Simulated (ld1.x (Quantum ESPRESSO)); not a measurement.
**Building the TM potential for Pb (LDA (PZ), scalar-relativistic).**

The input file (ld1.x (Quantum ESPRESSO) 7.5):

```
&input
   title='Pb', zed=82., rel=1, dft='PZ', iswitch=3,
   config='[Xe] 4f14 5d10 6s2 6p1',
   nld=3, rlderiv=1.30, eminld=-13.0, emaxld=5.0, deld=0.04
 /
 &inputp
   pseudotype=2, tm=.true., lloc=-1, rcloc=1.10,
   nlcc=.true., new_core_ps=.true.,
   file_pseudopw='Pb.UPF', file_wfcaegen='ae.wfc', file_wfcncgen='nc.wfc', file_beta='beta', file_chi='chi'
 /
3
5S  1  0   2.00   0.00  0.80  0.80  0.0
5P  2  1   6.00   0.00  1.20  1.20  0.0
5D  3  2  10.00   0.00  1.15  1.15  0.0
 &test
   configts(1)='5s2 5p6 5d10 6s2 6p1'
 /
```

Command:

```bash
ld1.x < Pb.in > Pb.out
```

The program printed (shortened: banner, matrices, multipoles, cross overlaps and the repeated all-electron block are left out):

```
[... start of the log left out ...]

     ------------------------ End of All-electron run ------------------------

     --------------------- Generating NC pseudopotential ---------------------

      Generating local potential from pseudized AE potential:
      Matching radius rcloc =   1.1000

      Local pseudo, rcloc= 1.098 Estimated cut-off energy=    20.64 Ry

      Computing core charge for nlcc:

       r > 0.68 : true rho core
      Core charge pseudized with two Bessel functions
      Integrated core pseudo-charge :  36.19

      Wfc   5S  rcut= 0.793  Using Troullier-Martins method

      Wfc   5P  rcut= 1.213  Using Troullier-Martins method

      Wfc   5D  rcut= 1.154  Using Troullier-Martins method

       Warning: n=2, l=0 expected 1 nodes, found 2
       Setting wfc to zero for this iteration
       (This warning will only be printed once per wavefunction)

     ------------------- End of pseudopotential generation -------------------

     Computing logarithmic derivative in   1.29959

 %%%%%%%%%%%%%%%%%%%%%%%%%%%%%%%%%%%%%%%%%%%%%%%%%%%%%%%%%%%%%%%%%%%%%%%%%%%%%%
     Error in routine run_pseudo (1):
     Errors in PS-KS equation
 %%%%%%%%%%%%%%%%%%%%%%%%%%%%%%%%%%%%%%%%%%%%%%%%%%%%%%%%%%%%%%%%%%%%%%%%%%%%%%

     stopping ...
```

The run stopped because the pseudo-atom solver did not find the valence states with the expected number of nodes, which is the usual sign of a ghost state.

The run took about 1.3 s on one core of a shared server CPU.
